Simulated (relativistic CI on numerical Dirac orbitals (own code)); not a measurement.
## Radial parameters of Es2+

Computed by Dirac-Coulomb-Breit CI, KLI orbitals optimised for each configuration, QED by a radiative potential, valence Slater integrals scaled by 0.85, P86 correlation energy added to each configuration (own radial code, finite nucleus).

Slater integrals F^k, G^k are unscaled and averaged over j, outside the closed core [Xe] 4f14 5d10 6s2; ζ comes from projecting the Hamiltonian with its Breit term on Σ l·s of the shell.

- 5f¹¹6p⁶: F^2(5f,5f) = 85881, F^4(5f,5f) = 55717, F^6(5f,5f) = 40788, ζ(5f) = 3760.2 cm⁻¹; <r>(5f) = 1.147, <r^2>(5f) = 1.623 (bohr units).
- 5f¹⁰6p⁶7s: F^2(5f,5f) = 89797, F^4(5f,5f) = 58555, F^6(5f,5f) = 42968, ζ(5f) = 3978.9, G^3(5f,7s) = 4412.9 cm⁻¹; <r>(5f) = 1.104, <r^2>(5f) = 1.483, <r>(7s) = 3.223, <r^2>(7s) = 11.59 (bohr units).
- 5f¹⁰6p⁶6d: F^2(5f,5f) = 89346, F^4(5f,5f) = 58223, F^6(5f,5f) = 42712, ζ(5f) = 3987, F^2(5f,6d) = 29920, F^4(5f,6d) = 15406, G^1(5f,6d) = 15955, G^3(5f,6d) = 12048, G^5(5f,6d) = 9093.4, ζ(6d) = 1584.8 cm⁻¹; <r>(5f) = 1.109, <r^2>(5f) = 1.498, <r>(6d) = 2.531, <r^2>(6d) = 7.397 (bohr units).

In this model ζ of a weakly bound d, f or g electron outside closed shells comes out too small, for d by up to a factor of two or three and at times with the wrong sign; that of an outer p electron is too small as well.

For a near-neutral ion this model can misplace configurations by up to about 10,000 cm⁻¹ (more where the count of f electrons changes) and terms by 10 to 25 % of their spread. Rates follow the energies as ν³ (E1, M1) or ν⁵ (E2), so they and the lifetimes can be off by large factors. The fine structure of a lone outer electron comes out too small, for d and f at times inverted, and misplaced configurations move strength between like terms.

Averages of the first 8 configurations, taken without configuration mixing, which lowers the lowest level and can move excited configurations by several eV; other configurations of the list can lie among them:

```json
{"Configuration": "5f¹¹6p⁶", "Parity": "odd", "States": "364", "Average energy above the lowest level (eV)": "4.1"}
{"Configuration": "5f¹⁰6p⁶7s", "Parity": "even", "States": "2002", "Average energy above the lowest level (eV)": "8.0"}
{"Configuration": "5f¹⁰6p⁶6d", "Parity": "even", "States": "10010", "Average energy above the lowest level (eV)": "9.3"}
{"Configuration": "5f¹⁰6p⁶7p", "Parity": "odd", "States": "6006", "Average energy above the lowest level (eV)": "13.5"}
{"Configuration": "5f⁹6p⁶7s²", "Parity": "odd", "States": "2002", "Average energy above the lowest level (eV)": "17.3"}
{"Configuration": "5f¹⁰6p⁶8s", "Parity": "even", "States": "2002", "Average energy above the lowest level (eV)": "18.1"}
{"Configuration": "5f¹⁰6p⁶8p", "Parity": "odd", "States": "6006", "Average energy above the lowest level (eV)": "20.1"}
{"Configuration": "5f¹³6p⁴", "Parity": "odd", "States": "210", "Average energy above the lowest level (eV)": "53.7"}
```

Run time: the run behind this took 2.5 s on one thread (processor not recorded).
